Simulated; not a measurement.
The numbers below are computed, except where a source is named.
All-electron atom: Zn4+ in [Ar] 3d8. Code: a radial shooting solver on a logarithmic mesh with Libxc functionals. Model: Dirac Kohn-Sham, PBE, spin-unpolarised, spherical densities, point nucleus; open shells are shared between the two j in proportion to 2j + 1.

Normalised radial functions P(r) = r R(r) (large component), r in bohr:

| r | 3p1/2 | 3d3/2 |
|---|---|---|
| 0.003821 | 0.0060 | 0.0000 |
| 0.004858 | 0.0090 | 0.0000 |
| 0.006127 | 0.0134 | 0.0001 |
| 0.007788 | 0.0203 | 0.0002 |
| 0.009822 | 0.0303 | 0.0003 |
| 0.01249 | 0.0457 | 0.0006 |
| 0.01575 | 0.0675 | 0.0012 |
| 0.02002 | 0.1002 | 0.0024 |
| 0.02545 | 0.1466 | 0.0046 |
| 0.03209 | 0.2078 | 0.0085 |
| 0.0408 | 0.2906 | 0.0159 |
| 0.05145 | 0.3889 | 0.0288 |
| 0.06541 | 0.5026 | 0.0519 |
| 0.08249 | 0.6079 | 0.0892 |
| 0.1049 | 0.6814 | 0.1509 |
| 0.1322 | 0.6762 | 0.2413 |
| 0.1681 | 0.5436 | 0.3731 |
| 0.212 | 0.2624 | 0.5375 |
| 0.2695 | -0.1727 | 0.7333 |
| 0.3399 | -0.6551 | 0.9194 |
| 0.4321 | -1.0816 | 1.0669 |
| 0.5449 | -1.2897 | 1.1231 |
| 0.6927 | -1.2312 | 1.0677 |
| 0.8736 | -0.9647 | 0.9159 |
| 1.111 | -0.6078 | 0.6954 |
| 1.401 | -0.3105 | 0.4679 |
| 1.78 | -0.1177 | 0.2632 |
| 2.245 | -0.0332 | 0.1227 |
| 2.854 | -0.0058 | 0.0418 |

3p1/2: eigenvalue -150.62 eV, 1 radial node at r = 0.247 bohr, <r> = 0.690 bohr, 90 % of the charge inside 1.06 bohr. 3d3/2: eigenvalue -73.598 eV, 0 radial nodes, <r> = 0.771 bohr, 90 % of the charge inside 1.29 bohr.

The run behind this took 0.1 s of wall time on one thread (processor not recorded).
